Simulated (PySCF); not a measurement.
Computational details: geometry from GFN2-xTB, shielding tensors at PBE0/pcSseg-1 (GIAO), in PySCF 2.14.0 with density-fitted response routines (a single conformation, no relativistic terms, isolated molecule, one averaged value for each set of equivalent atoms).

Shifts are taken against calculated references (same method and geometry level): TMS for ¹H (σref 31.72), ¹³C (σref 186.93). Shifts are as computed. Against solution values, carbons near 30 ppm lie about +3 ppm off and those near 130 ppm about +5 ppm. Of 1211 compounds with measured shifts, 218 miss one by over three times the rms of a fit or turn the order of signals round; such compounds aren't used in these exercises.

(1) Order these molecules by the shift of their most deshielded carbon, lowest δ first.
A. CC1=CCC=CC1
B. C=C/C=C\CC=C
C. F/C=C(/F)[C@H]([SiH3])O[SiH3]

(2) Order these molecules by the shift of their most deshielded carbon-bound hydrogen, lowest δ first.
A. C=C/C=C\CC=C
B. F/C=C(/F)[C@H]([SiH3])O[SiH3]
C. CC1=CCC=CC1

(3) How many ¹³C and ¹H signals does each give (equivalence by symmetry and fast rotation, but not about amide C–N or C=N bonds)? `F/C=C(/F)[C@H]([SiH3])O[SiH3]`, `C=C1C=CC(OC)=C1F`, `C=C[C@H](C)C#CC`, `C=C/C=C\CC=C`, `CC1=CCC=CC1`

Results:

(1) A (137.7 ppm, fully substituted alkene carbon), B (145.7 ppm, alkene CH), C (163.6 ppm, fully substituted alkene carbon).

(2) C (5.99 ppm, hydrogen on an alkene CH), A (7.03 ppm, hydrogen on an alkene CH), B (7.58 ppm, hydrogen on an alkene CH).

(3) F/C=C(/F)[C@H]([SiH3])O[SiH3]: 3 C, 4 H; C=C1C=CC(OC)=C1F: 7 C, 5 H; C=C[C@H](C)C#CC: 7 C, 6 H; C=C/C=C\CC=C: 7 C, 9 H; CC1=CCC=CC1: 7 C, 6 H.

Cost: 5 timed runs behind this (PBE0/pcSseg-1 NMR shielding; inputs of 16 to 17 atoms) took 16 to 53 s of wall time each (median 24 s), on one thread of Arm Neoverse N1 or Intel Xeon Platinum 8488C (where recorded). Some hosts were shared with other jobs, which can slow a run.
